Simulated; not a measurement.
Gas-phase electronic energies from the program, PBE0-D4/def2-TZVP geometries. CCSD(T)/CBS adds triple-zeta CCSD(T) − MP2 to the extrapolated MP2 energy (def2 sets, frozen cores). This one scheme is used for every species. DFT in def2-TZVPP. For Se outer-core shells are correlated without core-valence functions, which leaves a few kJ/mol of doubt a bond. Scalar relativity is left out up to krypton. Each species was taken in one conformer, which may not be the lowest.

Reaction (substitution at a C–C bond): `[SiH3]CC[SeH]` + NH₃ → `NC[SeH]` + `C[SiH3]`

`[SiH3]CC[SeH]`:

```xyz
12

Si   -0.570    1.171   -1.249
C     0.506   -0.027   -0.272
C    -0.274   -0.775    0.791
Se    0.776   -2.094    1.796
H    -1.169    2.186   -0.340
H     0.239    1.871   -2.282
H    -1.676    0.435   -1.920
H     0.972   -0.731   -0.968
H     1.324    0.540    0.184
H    -0.732   -0.101    1.514
H    -1.076   -1.373    0.352
H     1.681   -1.103    2.394
```

NH₃:

Cartesian coordinates in Å:
```
N 0.150 -0.156 -0.181
H -0.553 0.397 -0.655
H -0.334 -0.729 0.500
H 0.736 0.488 0.336
```

`NC[SeH]`:

Cartesian coordinates in Å:
```
N -0.717 0.109 -0.929
C -0.026 -0.460 0.199
Se 0.023 0.762 1.730
H -0.814 -0.574 -1.671
H -0.219 0.909 -1.298
H 1.011 -0.769 0.030
H -0.580 -1.330 0.557
H 1.321 1.353 1.381
```

`C[SiH3]`:

Cartesian coordinates in Å:
```
C 0.712 0.124 -0.673
Si -0.637 -0.111 0.602
H 1.158 -0.834 -0.946
H 1.503 0.770 -0.286
H 0.312 0.583 -1.580
H -1.712 -0.993 0.074
H -1.246 1.196 0.971
H -0.089 -0.734 1.838
```

```
  level  ΔE (kJ/mol)
ωB97X-V         28.9
   PBE0         26.8
```

What does CCSD(T)/CBS give? (An estimate is asked.)

The program gave: +35.7 kJ/mol. The listed levels differ from it by -6.8, -8.9 kJ/mol.

Largest T1 diagnostic among the species: 0.010.

The D4 term adds +6.3 kJ/mol with B3LYP and +3.7 kJ/mol with PBE0; it sums over pairs of atoms, weighted by their polarisabilities, and B3LYP, whose exchange is more repulsive, gets the larger term. In def2-TZVPP, CCSD(T) changes the Hartree–Fock value by +11.7 kJ/mol (the triples alone add +1.5 kJ/mol) and MP2 changes it by +15.6 kJ/mol.

B3LYP here is the variant with VWN-RPA as its local correlation; programs differ in this.

CCSD(T)/CBS has its own doubt, a few kJ/mol and more with outer-core shells, so smaller differences from it don't rank the levels.

Wall-clock times of runs on species here (4 to 12 atoms): PBE0-D4/def2-TZVPP single point (4 runs), 0.46 to 3.5 s each; wB97X-V/def2-TZVPP single point (4 runs), 1.9 to 9 s each; PBE0-D4/def2-TZVP relaxation (4 runs), 2.4 to 41 s each; PBE0-D4/def2-TZVP vibrational analysis (3 runs), 7.5 s to 1.9 min each; CCSD(T)/def2-TZVPP single point (4 runs), 1.6 s to 3.7 min each. They ran on 2 to 4 threads of various AMD EPYC and Arm Neoverse processors. The hosts were shared, and the program was a development build.
